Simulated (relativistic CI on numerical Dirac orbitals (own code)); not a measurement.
# Energy levels of Md XLVIII

Calculated at this level of theory: Dirac-Coulomb-Breit CI, orbitals from a KLI potential per configuration, model QED (radiative potential, 1s self-energy scaled to tabulated hydrogen-like ionisation energies), unscaled Slater integrals (own radial code, finite nucleus).

Configuration list (outside the closed core [Ar] 3d10 4d10): 4s2 4p6 4f8, 4s2 4p6 4f7 5s, 4s2 4p5 4f9, 4s 4p6 4f9, 4p6 4f9 5s. Levels of other configurations are missing.

The lowest level is 4s2 4p6 4f8 5G_6, with 31 % of that term; Hund's rules for 4s2 4p6 4f8 give 7F with J = 6, of which the calculation keeps J, while another term leads.

| No. | Configuration | Term | J | E (cm⁻¹) | % | Next component (%) | jj configuration (%) |
| --- | --- | --- | --- | --- | --- | --- | --- |
| 1 | 4s2 4p6 4f8 | 5G | 6 | 0 | 31 | 24 3H | 4f7/2^2 (89) |
| 2 | 4s2 4p6 4f8 | 3F | 4 | 14728 | 26 | 22 5D | 4f7/2^2 (92) |
| 3 | 4s2 4p6 4f8 | 3P | 2 | 60580 | 25 | 19 3D | 4f7/2^2 (86) |
| 4 | 4s2 4p6 4f8 | 3P | 0 | 122984 | 41 | 29 5D | 4f7/2^2 (64) |
| 5 | 4s2 4p6 4f8 | 7F | 5 | 137528 | 40 | 28 5G | 4f5/2^5 4f7/2^3 (88) |
| 6 | 4s2 4p6 4f8 | 7F | 6 | 146223 | 34 | 20 3K | 4f5/2^5 4f7/2^3 (83) |
| 7 | 4s2 4p6 4f8 | 7F | 3 | 153225 | 28 | 24 5D | 4f5/2^5 4f7/2^3 (90) |
| 8 | 4s2 4p6 4f8 | 5D | 4 | 178018 | 27 | 24 3H | 4f5/2^5 4f7/2^3 (88) |
| 9 | 4s2 4p6 4f8 | 5D | 1 | 180474 | 38 | 29 7F | 4f5/2^5 4f7/2^3 (85) |
| 10 | 4s2 4p6 4f8 | 3M | 10 | 183769 | 40 | 32 5L | 4f5/2^5 4f7/2^3 (96) |
| 11 | 4s2 4p6 4f8 | 3I | 7 | 190001 | 27 | 22 3K | 4f5/2^5 4f7/2^3 (98) |
| 12 | 4s2 4p6 4f8 | 3K | 8 | 206470 | 34 | 19 5I | 4f5/2^5 4f7/2^3 (95) |
| 13 | 4s2 4p6 4f8 | 3G | 5 | 210070 | 22 | 16 3H | 4f5/2^5 4f7/2^3 (94) |
| 14 | 4s2 4p6 4f8 | 3L | 9 | 215569 | 29 | 25 5K | 4f5/2^5 4f7/2^3 (94) |
| 15 | 4s2 4p6 4f8 | 3F | 3 | 223257 | 20 | 19 3G | 4f5/2^5 4f7/2^3 (92) |
| 16 | 4s2 4p6 4f8 | 3H | 6 | 223887 | 30 | 20 3I | 4f5/2^5 4f7/2^3 (95) |
| 17 | 4s2 4p6 4f8 | 3H | 5 | 225538 | 24 | 21 3G | 4f5/2^5 4f7/2^3 (97) |
| 18 | 4s2 4p6 4f8 | 3F | 2 | 236033 | 39 | 25 5G | 4f5/2^5 4f7/2^3 (87) |
| 19 | 4s2 4p6 4f8 | 3I | 7 | 238281 | 30 | 21 3K | 4f5/2^5 4f7/2^3 (96) |
| 20 | 4s2 4p6 4f8 | 3P | 2 | 257088 | 22 | 22 5P | 4f5/2^5 4f7/2^3 (78) |
| 21 | 4s2 4p6 4f8 | 3F | 4 | 262127 | 21 | 19 5G | 4f5/2^5 4f7/2^3 (77) |
| 22 | 4s2 4p6 4f8 | 5D | 3 | 263243 | 29 | 17 3F | 4f5/2^5 4f7/2^3 (90) |
| 23 | 4s2 4p6 4f8 | 5H | 6 | 268738 | 23 | 23 3H | 4f5/2^5 4f7/2^3 (86) |
| 24 | 4s2 4p6 4f8 | 3H | 4 | 271810 | 33 | 22 1G | 4f5/2^5 4f7/2^3 (91) |
| 25 | 4s2 4p6 4f8 | 3K | 8 | 274780 | 34 | 20 3L | 4f5/2^5 4f7/2^3 (90) |
| 26 | 4s2 4p6 4f8 | 3F | 2 | 276774 | 25 | 15 3D | 4f5/2^5 4f7/2^3 (76) |
| 27 | 4s2 4p6 4f8 | 3H | 5 | 288982 | 24 | 20 3I | 4f5/2^5 4f7/2^3 (80) |
| 28 | 4s2 4p6 4f8 | 7F | 4 | 299265 | 43 | 18 5D | 4f5/2^4 4f7/2^4 (84) |
| 29 | 4s2 4p6 4f8 | 3P | 0 | 299982 | 45 | 33 5D | 4f5/2^5 4f7/2^3 (41) |
| 30 | 4s2 4p6 4f8 | 3D | 1 | 303085 | 27 | 27 3P | 4f5/2^5 4f7/2^3 (83) |
| 31 | 4s2 4p6 4f8 | 3I | 7 | 308776 | 32 | 20 5I | 4f5/2^5 4f7/2^3 (92) |
| 32 | 4s2 4p6 4f8 | 7F | 6 | 318825 | 23 | 21 3H | 4f5/2^4 4f7/2^4 (83) |
| 33 | 4s2 4p6 4f8 | 7F | 2 | 319694 | 36 | 34 3P | 4f5/2^4 4f7/2^4 (78) |
| 34 | 4s2 4p6 4f8 | 3F | 3 | 324841 | 35 | 19 1F | 4f5/2^5 4f7/2^3 (89) |
| 35 | 4s2 4p6 4f8 | 7F | 5 | 328187 | 33 | 24 3G | 4f5/2^4 4f7/2^4 (72) |
| 36 | 4s2 4p6 4f8 | 7F | 0 | 332965 | 38 | 32 1S | 4f5/2^4 4f7/2^4 (76) |
| 37 | 4s2 4p6 4f8 | 3I | 6 | 336794 | 23 | 21 1I | 4f5/2^5 4f7/2^3 (63) |
| 38 | 4s2 4p6 4f8 | 3D | 1 | 342312 | 66 | 12 5D | 4f5/2^5 4f7/2^3 (86) |
| 39 | 4s2 4p6 4f8 | 5H | 7 | 343738 | 42 | 31 5L | 4f5/2^4 4f7/2^4 (97) |
| 40 | 4s2 4p6 4f8 | 5L | 10 | 348785 | 42 | 29 3O | 4f5/2^4 4f7/2^4 (96) |
| 41 | 4s2 4p6 4f8 | 5L | 9 | 352418 | 52 | 24 3M | 4f5/2^4 4f7/2^4 (92) |
| 42 | 4s2 4p6 4f8 | 3G | 4 | 353190 | 28 | 23 3H | 4f5/2^5 4f7/2^3 (70) |
| 43 | 4s2 4p6 4f8 | 5L | 8 | 355045 | 43 | 24 3K | 4f5/2^4 4f7/2^4 (95) |
| 44 | 4s2 4p6 4f8 | 5D | 3 | 359512 | 18 | 15 7F | 4f5/2^4 4f7/2^4 (81) |
| 45 | 4s2 4p6 4f8 | 5I | 4 | 362032 | 22 | 18 3H | 4f5/2^4 4f7/2^4 (83) |

Energies count from the lowest computed level. Filled j subshells are mostly left out of the jj labels.

The mean weight of the leading LS term, summed over parents, in these 45 levels is 32 %, and that of the leading jj configuration (from the same eigenvectors) 85 %, so jj coupling describes them better and the LS labels are nominal.

At this charge energies of transitions that change n are usually good to better than 1 %, and those within a shell (Δn = 0) to a few per cent.

LS names give the leading component of a level, which can be under half, so a name can repeat, a term be missing and a line seem to break the LS rules.

Time and hardware: the run behind this took 2.8 s of wall time on one thread (processor not recorded).
